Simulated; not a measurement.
Geometry (Å), basis def2-QZVPP:
```xyz
2

Ga     0.00000     0.00000    -0.77800
Cl     0.00000     0.00000     1.41870
```

Output of a run of the program:

```
WARN dft: RAYON_NUM_THREADS=1 ignored (pool sized by the plan → 1); use --threads N
Functional definition: PBE0
integrals: 0.07 GiB planned
942 factors; their error is unknown
mean field: 0.85 GiB planned
mean field evaluation 1: about -64888.9109 eV, gradient 1.5e1 eV
mean field evaluation 2: about -64888.2315 eV, gradient 2.3e1 eV
mean field evaluation 4: about -64889.6928 eV, gradient 8.3e-1 eV
mean field evaluation 8: about -64889.8648 eV, gradient 5.9e-2 eV
mean field evaluation 16: about -64889.7785 eV, gradient 3.2e0 eV
mean field -64889.86479657 eV, -2384.6585473437 hartree, gradient 3.4e-5 eV, S^2 2.003891; 1 other end points of the search recorded, 0 dependent functions left out
reference -64889.86482546 eV, -2384.6585484055 hartree; 25, 23 occupied and 134, 136 virtual orbitals, 942 factors
Total energy: -64889.86482546 eV, -2384.6585484055 hartree
```

Problem. Write an input that produces this run.

Solution. S^2 near 2 and the 25 and 23 occupied orbitals mark a triplet, an excited state of GaCl, whose ground state is a closed-shell singlet. The input is not unique; one that fits is
```yaml
crystal:
  periodic: [false, false, false]
  atoms:
    - {symbol: Ga, position_ang: [-0.00000000, -0.00000000, -0.77799776]}
    - {symbol: Cl, position_ang: [0.00000000, 0.00000000, 1.41870179]}
basis:
  gaussian:
    orbitals: def2-QZVPP.json
hamiltonian:
  xc: {name: PBE0}
magnetization: {spin_polarized: true, initial_magnetization: 2}
``` A basis named .json is the Basis Set Exchange file of that set.

Keys are those of the program.
